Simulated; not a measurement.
C₂H₁₀AlP⁺, that is Al(PMe2H)H3 with one electron fewer. Charge 1, multiplicity 2. Geometry PBE-D4/def2-SVP, that of the neutral singlet.

Cartesian coordinates in Å:
```
Al 0.8020 -0.1619 -2.1357
P -0.4199 -0.3293 0.0051
C 0.6220 -0.9305 1.3991
C -1.1057 1.2811 0.5761
H -1.5629 -1.1871 0.0983
H 0.9625 -1.9601 1.1740
H 0.0787 -0.9199 2.3640
H 1.5165 -0.2802 1.4668
H -0.2771 2.0159 0.6139
H -1.8466 1.6373 -0.1659
H -1.5825 1.2047 1.5727
H 1.8969 0.8754 -1.5360
H -0.3517 0.4480 -3.0867
H 1.2678 -1.6933 -2.3458
```

At PBE-D4/def2-TZVP the gap within one spin of the charge 1 doublet nearly closes, so an electron or hole may be smeared out by delocalisation error.

(1) Estimate the α-spin orbital energies around the gap (eV) with PBE-D4/def2-TZVP, r2SCAN-D4/def2-TZVP, PBE0-D4/def2-TZVP.

Answers

(1) 
```
orbital  PBE-D4/def2-TZVP  r2SCAN-D4/def2-TZVP  PBE0-D4/def2-TZVP
 HOMO−5            -14.70               -15.07             -16.15
 HOMO−4            -13.85               -14.17             -15.14
 HOMO−3            -13.63               -13.93             -14.91
 HOMO−2            -12.87               -13.39             -14.54
 HOMO−1            -12.69               -13.14             -14.15
   HOMO            -12.47               -12.77             -13.61
   LUMO             -5.76                -5.48              -4.83
 LUMO+1             -5.69                -5.42              -4.73
 LUMO+2             -5.26                -4.81              -4.45
 LUMO+3             -3.98                -3.46              -3.15
 LUMO+4             -3.85                -3.40              -3.04
 LUMO+5             -3.83                -3.31              -2.92
 β HOMO            -12.05               -12.25             -13.04
 β LUMO            -11.98               -12.02             -11.50
```

Wall-clock times with 14 atoms in the input: PBE-D4/def2-TZVP single point, 4.3 s; PBE0-D4/def2-TZVP single point, 7 s; r2SCAN-D4/def2-TZVP single point, 11 s. They ran on 4 threads of Arm Neoverse V1. Launch command: `dft run in.yaml --threads 4 --pin off --events-out ev --progress --plain --max-ram 3916MiB`. This isn't a like-for-like benchmark. The hosts were shared, so the times are rough. The program was a development build.
